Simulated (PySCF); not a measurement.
B(H)2(F)(HNMe2) (C2H9BFN), SMILES BF.CNC (of its parts, which are bonded in the computed structure), neutral, multiplicity 1. Geometry: PBE0-D3(BJ)/def2-SVP. The structure was generated by enumeration; whether it is a known compound was not checked.

Level of theory: PBE0-D3(BJ)/def2-SVP (PySCF).

Harmonic wavenumbers (cm⁻¹): 106, 213, 231, 259, 342, 385, 451, 675, 876, 955, 1011, 1030, 1043, 1078, 1125, 1169, 1203, 1253, 1255, 1287, 1414, 1431, 1445, 1467, 1473, 1477, 1489, 2418, 2469, 3067, 3071, 3174, 3175, 3200, 3208, 3519. Rotational constants (GHz): 7.909, 3.465, 2.669; symmetry number 1.

Q: Work out the zero-point energy and the ideal-gas rigid-rotor harmonic-oscillator thermochemistry at 298.15 K and 1 atm.

A: ZPE = ½ Σ hcν = ½ × 53449 cm⁻¹ = 319.69 kJ/mol. H − E(el) = 339.32 kJ/mol. Entropy in J/(mol K): translation 162.91, rotation 108.32, vibration 55.12, total 326.34. G − E(el) = 242.02 kJ/mol. Cp = 103.31 J/(mol K). Modes under 150 cm⁻¹ make the vibrational entropy uncertain.
